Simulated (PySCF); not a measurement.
Calculation: PBE-D3(BJ)/def2-TZVP // PBE0-D3(BJ)/def2-SVP (PySCF). All species are isolated molecules in the gas phase. One relaxed conformer stands for a flexible species; it need not be the lowest. Excitations are Tamm–Dancoff values on a coarser integration grid. The basis has no diffuse functions, so Rydberg states are missing or too high.

Reference species (SMILES): `C[O][Sn]([Cl])([Cl])[O]C` (C–O–Sn–Cl torsion 65°, Cl–Sn–O–C torsion -168°) (neutral, multiplicity 1).

| Quantity | Value |
|---|---|
| brightest of the four lowest singlets (TDA) | 4.49 eV |
| T1 excitation (TDA) | 3.21 eV |
| HOMO–LUMO gap | 3.36 eV |
| S1 oscillator strength | 0.006 |

Changed species: `C[O][Sn]([Cl])([O]C)[O]C` (3 of 4 Cl replaced by OCH3; the reference has 2 of 4 Cl replaced by OCH3).

Task: Give the shifts of the brightest of the four lowest singlets (TDA), T1 excitation (TDA), HOMO–LUMO gap and S1 oscillator strength.

Result: the brightest of the four lowest singlets (TDA) goes up by 0.22 eV, to 4.71 eV; the T1 excitation (TDA) goes up by 0.20 eV, to 3.41 eV; the HOMO–LUMO gap rises by 0.21 eV, to 3.57 eV; the S1 oscillator strength hardly moves.
